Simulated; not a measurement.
Values are calculated unless marked as measured or tabulated.
Question: Ionisation of the radium ion Ra+, [Rn] 7s1, to Ra2+, [Rn], under several functionals. Scalar-relativistic Kohn-Sham, spin-polarised, spherical densities, finite nucleus; open shells are filled with parallel spins first (spin-orbit coupling, left out, can overturn this in heavy ions); a radial shooting solver on a logarithmic mesh with Libxc functionals. Known Delta-SCF values: LDA (Slater exchange, VWN5 correlation) 10.493 eV. What does HCTH/407 give, and what is its highest occupied eigenvalue?

Answer: 10.118 eV by Delta-SCF; the 7s eigenvalue is -7.896 eV. NIST: 10.147 eV (measured).

Time and hardware: 10 timed runs behind this took 0.38 to 0.58 s of wall time each (median 0.41 s), on one thread (processor not recorded).
